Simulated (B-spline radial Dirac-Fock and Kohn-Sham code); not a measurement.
Calculated with a B-spline atomic structure program, using Dirac-Fock (average of configuration) total-energy differences with a finite nucleus, the Breit interaction including its frequency dependence, and self-energy and vacuum-polarisation corrections. Two-hole levels are in intermediate coupling, intensities from independent-particle Coulomb rates.

Problem. These computed lines form the K-LL Auger spectrum of a free neutral atom. Which element, and how are the lines assigned?

| kinetic energy (eV) | relative intensity |
| --- | --- |
| 98666.6 | 65 |
| 99694.9 | 100 |
| 99759.7 | 22 |
| 100580.7 | 7 |
| 107572.0 | 28 |
| 107706.2 | 10 |
| 108595.7 | 78 |
| 116460.8 | 1 |
| 116538.7 | 18 |

Solution. Sg ([Rn] 5f14 6d4 7s2). From low to high energy: K-L1L1 ¹S0, K-L1L2 ³P1, K-L1L2 ³P0, K-L2L2 ³P0, K-L1L3 ¹P1, K-L1L3 ³P2, K-L2L3 ¹D2, K-L3L3 ¹S0, K-L3L3 ³P2. The labels give the leading jj configuration and the leading LS term by weight; in heavy atoms the literature often keeps the label of the LS limit instead.
